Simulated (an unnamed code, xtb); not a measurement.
## C4H7FO3: which of two isomers lies lower

Structure I is `CC(=O)O[C@H](F)CO`, a singlet and structure II is `CO[C@](C)(F)C(=O)O`, a singlet. Both are isolated molecules in the gas phase, relaxed with r2SCAN-D4/def2-SVP; the shapes shown needn't be the lowest conformers.

I (Å):

```xyz
15

C    -2.0349    0.7627    1.1117
C    -1.1818    1.0549   -0.0847
C    -0.3884    0.0995   -2.1322
C     1.1006    0.4277   -2.0347
F    -0.5621   -1.1243   -2.6938
O    -0.6772    2.1306   -0.3370
O    -1.0473   -0.0289   -0.8639
O     1.3707    1.7919   -2.1154
H    -2.0136    1.6162    1.7984
H    -1.6837   -0.1507    1.6128
H    -3.0686    0.5725    0.7835
H    -0.9136    0.8659   -2.7332
H     1.5010   -0.0630   -1.1200
H     1.5752   -0.0632   -2.9002
H     0.8079    2.2222   -1.4457
```

II (Å):

```json
{"atom": "C", "x (Å)": "-0.7024", "y (Å)": "-1.4522", "z (Å)": "0.0638"}
{"atom": "C", "x (Å)": "0.4347", "y (Å)": "0.5182", "z (Å)": "-0.5989"}
{"atom": "C", "x (Å)": "1.7433", "y (Å)": "0.9731", "z (Å)": "-1.2079"}
{"atom": "C", "x (Å)": "-0.7556", "y (Å)": "1.0859", "z (Å)": "-1.4043"}
{"atom": "F", "x (Å)": "0.3393", "y (Å)": "1.0437", "z (Å)": "0.6905"}
{"atom": "O", "x (Å)": "0.4309", "y (Å)": "-0.8492", "z (Å)": "-0.5515"}
{"atom": "O", "x (Å)": "-1.3596", "y (Å)": "0.4717", "z (Å)": "-2.2472"}
{"atom": "O", "x (Å)": "-0.9834", "y (Å)": "2.3732", "z (Å)": "-1.1056"}
{"atom": "H", "x (Å)": "-0.8349", "y (Å)": "-1.0784", "z (Å)": "1.0917"}
{"atom": "H", "x (Å)": "-1.6184", "y (Å)": "-1.2767", "z (Å)": "-0.5231"}
{"atom": "H", "x (Å)": "-0.4968", "y (Å)": "-2.5295", "z (Å)": "0.0941"}
{"atom": "H", "x (Å)": "2.5596", "y (Å)": "0.5614", "z (Å)": "-0.5977"}
{"atom": "H", "x (Å)": "1.8306", "y (Å)": "0.5904", "z (Å)": "-2.2341"}
{"atom": "H", "x (Å)": "1.7945", "y (Å)": "2.0697", "z (Å)": "-1.2090"}
{"atom": "H", "x (Å)": "-1.7019", "y (Å)": "2.6668", "z (Å)": "-1.6943"}
```

Task: Estimate E(II) − E(I) at the level CCSD(T)/def2-SVP + ΔMP2/def2-TZVPP.

Result: Too close to call at this level: CCSD(T)/def2-SVP + ΔMP2/def2-TZVPP gives E(II) − E(I) = −0.68 kcal/mol.

Level by level:

```csv
level,geometry,E(II) − E(I) (kcal/mol),departure from the last row (kcal/mol),"job, with rough time for the two"
GFN2-xTB,GFN2-xTB,+1.57,+2.25,optimisation
HF/STO-3G,GFN2-xTB,+2.36,+3.03,"single point, 0.42 s"
r2SCAN-D4/def2-SVP//GFN2-xTB,GFN2-xTB,−1.65,−0.98,"single point, 3.9 s"
r2SCAN-D4/def2-SVP,r2SCAN-D4/def2-SVP,−1.63,−0.96,"optimisation, 82 s"
HF/def2-SVP,r2SCAN-D4/def2-SVP,+0.28,+0.96,part of the CCSD(T) run
MP2/def2-SVP,r2SCAN-D4/def2-SVP,−2.77,−2.10,part of the CCSD(T) run
CCSD(T)/def2-SVP,r2SCAN-D4/def2-SVP,−2.26,−1.58,single point
CCSD(T)/def2-SVP + ΔMP2/def2-TZVPP,r2SCAN-D4/def2-SVP,−0.68,,"single point, 2 min"
```

As drawn, both hold the same kinds of bond in the same numbers. Structure I has 1 methyl group, II 2.

The largest departure from CCSD(T)/def2-SVP + ΔMP2/def2-TZVPP is that of HF/STO-3G, 3.03 kcal/mol. A small imaginary or near-zero mode remains, so no thermal terms are given. The last row adds to CCSD(T) the change of the MP2 difference between the two basis sets, here +1.58 kcal/mol.

The correlated steps freeze 8 core orbitals. Codes used: unnamed code, xtb 6.7.1; the last row on 4 threads of Arm Neoverse V1 on a shared host.
